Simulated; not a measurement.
A set of 12 reactions (redistribution), with CCSD(T)/CBS values in kJ/mol:

```tsv
reaction	ΔE
`[SiH]Br` + `O[SiH2]N[SiH](O)Cl` → `O[Si]Br` + `O[SiH2]N[SiH2]Cl`	-52.4
`[SiH3][SnH2][SiH3]` + `BB(C)BCl` → `[BH2][SnH2][SiH3]` + `CB([SiH3])BCl`	51.1
`[NH]=[Nb]([NH2])([OH])[F]` + `C[N](C)[In]([Cl])[Cl]` → `C[N](C)[Nb](=[NH])([OH])[F]` + `[NH2][In]([Cl])[Cl]`	-16.8
`NC#[C][GeH3]` + `BC#CF` → `FC#[C][GeH3]` + `BC#CN`	-24.0
`CO[SiH](O)[SiH](O)O` + `[SiH3]Br` → `O[SiH](O)Br` + `CO[SiH](O)[SiH3]`	-37.9
`O[SiH](F)[Si](O)(O)O` + `C[O][In]([CH3])[F]` → `[CH3][In]([F])[O][Si](O)(O)O` + `C[SiH](O)F`	-306.1
`C=[CH][GeH2][CH2]F` + `[OH][GeH3]` → `C=[CH][GeH2][OH]` + `F[CH2][GeH3]`	-5.4
`O[B]([GeH3])CCl` + `[AlH2][N]([SiH3])[SiH3]` → `O[B]([AlH2])CCl` + `[SiH3][N]([SiH3])[GeH3]`	103.2
`O[SiH2]CCl` + `OC[AsH2]` → `OC[SiH2]CCl` + `O[AsH2]`	110.5
`[OH][Hf]12345678([F])([C@H]9[C@@H]1[C@@H]2[C@@H]3[C@H]94)[C@H]1[C@@H]5[C@@H]6[C@@H]7[C@H]18` + `[OH][Sn]([OH])([F])[Cl]` → `[F][Hf]12345678([Cl])([C@H]9[C@@H]1[C@@H]2[C@@H]3[C@H]94)[C@H]1[C@@H]5[C@@H]6[C@@H]7[C@H]18` + `[OH][Sn]([OH])([OH])[F]`	1.4
`BBC[SiH3]` + `[SiH3]N[AsH2]` → `[SiH3]CB[AsH2]` + `BN[SiH3]`	-207.5
`[CH3][Zn][O][Si](C)(C)C` + `C#[C][GaH2]` → `C[Si](C)(C)[GaH2]` + `C#C[O][Zn][CH3]`	232.7
```

Computed with an electronic-structure code on PBE0-D4/def2-TZVP structures; ΔE is electronic, products minus reactants. CCSD(T)/CBS adds triple-zeta CCSD(T) − MP2 to the extrapolated MP2 energy (def2 sets, frozen cores). Functionals use def2-TZVPP. B3LYP here is the variant with VWN-RPA as its local correlation; programs differ in this. def2 core potentials past Kr. For As, Br, Ga, Ge, Hf, In, Nb, Sn outer-core shells are correlated without core-valence functions, which leaves a few kJ/mol of doubt a bond. Scalar relativity is left out up to krypton. One conformer a species, not always the lowest. Close contacts that the SMILES don't draw, and that count in the energies: O···In 2.38 Å in `[CH3][In]([F])[O][Si](O)(O)O`; Cl···Al 2.60 Å in `O[B]([AlH2])CCl`.

(1) Give the mean, mean absolute and largest difference (level minus CCSD(T)/CBS, kJ/mol) for: PBE-D4, B3LYP-D4, ωB97M-V, r2SCAN, PBE0, B3LYP, HF/def2-TZVPP, SCS-MP2/def2-TZVPP, CCSD/def2-TZVPP, CCSD(T)/def2-TZVPP, HF/def2-QZVPP, MP2/def2-QZVPP, HF/CBS(def2), CCSD/CBS(def2). (An estimate is asked.)

The largest T1 diagnostic in the set is 0.020, for `[NH]=[Nb]([NH2])([OH])[F]` (customary mark 0.02).

CCSD(T)/CBS is a level of theory with its own doubt, and the functionals carry their triple-zeta basis error, so these figures describe this set and don't rank the functionals.

Answers

(1) The program gave:
```csv
level,mean,mean absolute,largest
PBE-D4,-2.3,13.4,-51.4
B3LYP-D4,1.1,8.7,28.9
ωB97M-V,-1.3,4.1,-11.0
r2SCAN,-1.7,6.4,-22.0
PBE0,-2.1,9.6,-41.0
B3LYP,1.6,9.7,33.1
HF/def2-TZVPP,4.0,4.5,14.7
SCS-MP2/def2-TZVPP,0.4,2.8,8.7
CCSD/def2-TZVPP,0.7,1.3,-3.1
CCSD(T)/def2-TZVPP,-0.6,1.4,-3.4
HF/def2-QZVPP,4.3,4.8,16.6
MP2/def2-QZVPP,-0.9,4.5,-10.4
HF/CBS(def2),4.4,4.9,16.8
CCSD/CBS(def2),1.2,1.4,3.2
```

Wall times of runs on species here (3 to 24 atoms): PBE-D4/def2-TZVPP single point (48 runs), 0.4 to 18 s each on 2 to 11 threads, plus one NVIDIA H100 GPU for 10 of the runs; B3LYP-D4/def2-TZVPP single point (48 runs), 0.55 to 22 s each on 2 to 11 threads, plus one NVIDIA H100 GPU for 10 of the runs; wB97M-V/def2-TZVPP single point (48 runs), 1.3 to 30 s each on 2 to 11 threads, plus one NVIDIA H100 GPU for 10 of the runs; MP2/def2-QZVPP single point (43 runs), 4 to 44 s each on 2 to 11 threads, plus one NVIDIA H100 GPU for 9 of the runs; PBE0-D4/def2-TZVP relaxation (48 runs), 2.2 s to 4.5 min each on 2 to 11 threads, plus one NVIDIA H100 GPU for 11 of the runs; PBE0-D4/def2-TZVP vibrational analysis (34 runs), 11 s to 4.1 min each on 2 to 4 threads, plus one NVIDIA H100 GPU for 3 of the runs. They ran on various AMD EPYC, Arm Neoverse and Intel Xeon processors (where recorded). Some hosts and some GPUs were shared, so the times are rough. The program was a development build.
